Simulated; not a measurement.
The cerium ion Ce4+, configuration [Xe]. All-electron calculation, scalar-relativistic Kohn-Sham, exchange-only PBE, spin-polarised, spherical densities, finite nucleus; Fermi nuclear charge, rms radius 4.8771 fm. Program: a radial shooting solver on a logarithmic mesh with Libxc functionals.

Normalised radial functions P(r) = r R(r), r in bohr:

| r | 4p |
|---|---|
| 0.001311 | 0.0029 |
| 0.001988 | 0.0060 |
| 0.003014 | 0.0123 |
| 0.004532 | 0.0248 |
| 0.00687 | 0.0500 |
| 0.01041 | 0.0981 |
| 0.01579 | 0.1835 |
| 0.02393 | 0.3159 |
| 0.03628 | 0.4729 |
| 0.05499 | 0.5484 |
| 0.08269 | 0.3451 |
| 0.1254 | -0.2505 |
| 0.19 | -0.7972 |
| 0.288 | -0.3847 |
| 0.4366 | 0.8899 |
| 0.6619 | 1.4025 |
| 1.003 | 0.7197 |
| 1.509 | 0.1409 |
| 2.287 | 0.0076 |
| 3.467 | 0.0001 |
| 5.256 | 0.0000 |

4p: eigenvalue -253.79 eV, 2 radial nodes at r = 0.108, 0.330 bohr, <r> = 0.672 bohr, 90 % of the charge inside 0.976 bohr.

Run time: the run behind this took 0.24 s of wall time on one thread (processor not recorded).
